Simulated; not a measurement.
Reactions of C$_{2}$H$_{8}$GeSi (`C=[C]([SiH3])[GeH3]`).

Computed with an electronic-structure code on PBE0-D4/def2-TZVP structures; ΔE is electronic, products minus reactants. CCSD(T)/CBS adds triple-zeta CCSD(T) − MP2 to the extrapolated MP2 energy (def2 sets, frozen cores). This one scheme is used for every species. Functionals use def2-TZVPP. For Br, Ge outer-core shells are correlated without core-valence functions, which leaves a few kJ/mol of doubt a bond. Scalar relativity is left out up to krypton. One conformer a species, not always the lowest.

```json
{"reaction": "`C=[C]([SiH3])[GeH3]` + H₂S → `[SiH3]S` + `C=[CH][GeH3]`", "CCSD(T)/CBS(def2) (kcal/mol)": "-11.5"}
{"reaction": "`C=[C]([SiH3])[GeH3]` + `N[SiH2][SiH3]` → `[SiH3][SiH2][NH][GeH3]` + `C=C[SiH3]`", "CCSD(T)/CBS(def2) (kcal/mol)": "?"}
{"reaction": "`C=[C]([SiH3])[GeH3]` + `[OH][Ge][OH]` → `[OH][Ge][O][SiH3]` + `C=[CH][GeH3]`", "CCSD(T)/CBS(def2) (kcal/mol)": "-24.1"}
{"reaction": "`C=[C]([SiH3])[GeH3]` + CH₃NH₂ → `C[NH][GeH3]` + `C=C[SiH3]`", "CCSD(T)/CBS(def2) (kcal/mol)": "-0.9"}
{"reaction": "`C=[C]([SiH3])[GeH3]` + CH₃NH₂ → `C=C([SiH3])NC` + GeH₄", "CCSD(T)/CBS(def2) (kcal/mol)": "7.8"}
{"reaction": "`C=[C]([SiH3])[GeH3]` + `NC1O[SiH2]O1` → `[GeH3][CH]1O[SiH2]O1` + `C=C(N)[SiH3]`", "CCSD(T)/CBS(def2) (kcal/mol)": "?"}
{"reaction": "`C=[C]([SiH3])[GeH3]` + `C=C(N)Br` → `C=C(Br)N[SiH3]` + `C=[CH][GeH3]`", "CCSD(T)/CBS(def2) (kcal/mol)": "-10.8"}
```

**Question.** Fill in the missing values. (Estimate.)

**Answer.** The program gave: `C=[C]([SiH3])[GeH3]` + `N[SiH2][SiH3]` → `[SiH3][SiH2][NH][GeH3]` + `C=C[SiH3]`: -3.8 kcal/mol; `C=[C]([SiH3])[GeH3]` + `NC1O[SiH2]O1` → `[GeH3][CH]1O[SiH2]O1` + `C=C(N)[SiH3]`: +13.4 kcal/mol.

Largest T1 diagnostic: 0.015, for `[OH][Ge][OH]`.

Wall-clock times of runs on species here (3 to 14 atoms): PBE0-D4/def2-TZVPP single point (18 runs), 0.25 to 7.5 s each on 2 to 4 threads; CCSD(T)/def2-TZVPP single point (18 runs), 0.3 s to 5.9 min each on 2 to 4 threads, plus one NVIDIA H100 GPU for one of the runs. They ran on various AMD EPYC and Arm Neoverse processors (where recorded). Some hosts and some GPUs were shared, so the times are rough. The program was a development build.
